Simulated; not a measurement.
Excited configurations of Fr: one electron is placed in a higher orbital outside [Rn]. The ground configuration is [Rn] 7s1. Calculated with a radial shooting solver on a logarithmic mesh with Libxc functionals: Dirac Kohn-Sham, PBEsol, spin-unpolarised, spherical densities, finite nucleus; open shells fill j = l - 1/2 first; Fermi nuclear charge, rms radius 5.6951 fm. Excitation = E - E(ground); binding = E(ion) - E, where the ion is the core of charge +1; n* = 1/sqrt(2 binding) in atomic units, and the quantum defect is n - n*.

outer orbital,excitation (eV),binding (eV),n*,quantum defect,<r> (bohr)
5f5/2,3.064,0.905,3.878,1.122,17.34
6d3/2,1.871,2.097,2.547,3.453,6.982
6f5/2,3.341,0.627,4.658,1.342,29.22
7p1/2,1.433,2.535,2.317,4.683,7.529
7d3/2,2.710,1.258,3.288,3.712,14.36
7f5/2,3.513,0.455,5.469,1.531,43.71

The Delta-SCF ionisation energy is 3.968 eV (NIST Atomic Spectra Database: 4.073 eV, measured). Self-interaction in the functional shifts the binding energies and quantum defects, so they are the method's values and not measured ones. Spin polarisation and multiplet splitting are left out, so open shells lie too high by an amount that depends on their filling.

Beside tabulated values, note that spin-unpolarised runs miss the spin-polarisation part of the exchange energy of open shells.

Time and hardware: 8 timed runs behind this took 0.22 to 0.38 s of wall time each (median 0.28 s), on one thread (processor not recorded).
